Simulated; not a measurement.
Consider the redistribution: `[F][Al]([Cl])[GeH3]` + `CC(C)[O][GaH][Cl]` → `CC(C)[O][Al]([F])[Cl]` + `[Cl][GaH][GeH3]`.

Calculated with an electronic-structure code (gas phase, PBE0-D4/def2-TZVP geometries, no zero-point term in ΔE). CCSD(T)/CBS is the MP2 limit (def2-TZVPP, def2-QZVPP) plus CCSD(T) − MP2 in def2-TZVPP, frozen cores. For Ga, Ge outer-core shells are correlated without core-valence functions, which leaves a few kJ/mol of doubt a bond. Scalar relativity is left out up to krypton. One conformer a species, not always the lowest.

```tsv
level	ΔE (kJ/mol)
HF/def2-TZVPP	-86.9
CCSD/def2-TZVPP	-74.9
CCSD(T)/def2-TZVPP	-70.8
SCS-MP2/def2-QZVPP	-74.2
```

Question: What does CCSD(T)/CBS give? (Best estimate.)

Answer: Computed: -72.2 kJ/mol. The listed levels differ from it by -14.7, -2.7, 1.4, -2.0 kJ/mol.

Largest T1 diagnostic among the species: 0.013.

From PBE to PBE0 (25 % exact exchange), in def2-TZVPP and without D4, ΔE moves by −5.8 kJ/mol. In def2-TZVPP, CCSD(T) changes the Hartree–Fock value by +16.0 kJ/mol (the triples alone add +4.1 kJ/mol) and MP2 changes it by +14.5 kJ/mol.

CCSD(T)/CBS has its own doubt, a few kJ/mol and more with outer-core shells, so smaller differences from it don't rank the levels.

Wall times of runs on species here: PBE0-D4/def2-TZVP vibrational analysis (2 runs), 49 to 61 s each. They ran on 2 to 4 threads of AMD EPYC 7R13 (where recorded), plus one NVIDIA H100 GPU for one of the runs. Some shared hosts and GPUs; development build.
